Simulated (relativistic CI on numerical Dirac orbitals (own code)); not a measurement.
Sensitivity of the levels of Ds⁸⁸⁺ to α and to the nuclear radius

Computed by Dirac-Coulomb-Breit CI, orbitals from a KLI potential per configuration, derivatives by finite differences, unscaled Slater integrals, QED left out (own radial code, finite nucleus).

Configurations in the expansion (outside the closed core [Ne] 3s2): 3p6 3d4, 3p5 3d5, 3p4 3d6, 3p6 3d3 4p, 3p6 3d2 4s2, 3p6 3d2 4s 4p. Levels of other configurations are missing.

With x = (α/α₀)² − 1 an excitation energy changes as ω = ω₀ + qx; K = 2q/ω₀ is the relative enhancement. Terms are leading LS components, so labels can repeat. The field-shift factor is F = δν/δ⟨r²⟩ for the transition from the lowest level.

Lowest level 3p6 3d4 3P_0.

```tsv
Level	ω₀ (cm⁻¹)	q (cm⁻¹)	K	F (GHz/fm²)
3p6 3d4 5D_1	3614000	3.905e+06	2.16	895
3p6 3d4 1G_4	3740324	3.849e+06	2.06	898
3p6 3d4 1D_2	3827902	3.893e+06	2.03	904
3p6 3d4 3F_3	3865189	3.889e+06	2.01	906
3p6 3d4 5D_2	7327998	7.81e+06	2.13	1790
3p6 3d4 5D_0	7349841	7.828e+06	2.13	1800
3p6 3d4 3H_4	7359116	7.776e+06	2.11	1790
3p6 3d4 5D_3	7404406	7.801e+06	2.11	1800
3p6 3d4 3H_5	7410466	7.744e+06	2.09	1790
3p6 3d4 1I_6	7427156	7.707e+06	2.08	1790
3p6 3d4 3F_3	7538675	7.778e+06	2.06	1800
3p6 3d4 3D_1	7539443	7.816e+06	2.07	1810
3p6 3d4 3G_4	7544143	7.757e+06	2.06	1800
3p6 3d4 3F_2	7588528	7.787e+06	2.05	1810
3p6 3d4 3F_2	7769251	7.819e+06	2.01	1820
3p6 3d4 3F_4	7834602	7.805e+06	1.99	1820
3p5 3d5 3F°_4	7902677	4.392e+06	1.11	1640
3p5 3d5 3P°_2	7989517	4.411e+06	1.1	1640
3p6 3d4 1D_2	8047802	7.845e+06	1.95	1840
3p5 3d5 3D°_3	8125175	4.422e+06	1.09	1650
3p6 3d4 1S_0	8313206	7.889e+06	1.9	1850
3p5 3d5 3D°_1	8525275	4.447e+06	1.04	1680
3p6 3d4 5D_4	11093857	1.171e+07	2.11	2700
```

At this charge energies of transitions that change n are usually good to better than 1 %, and those within a shell (Δn = 0) to a few per cent.
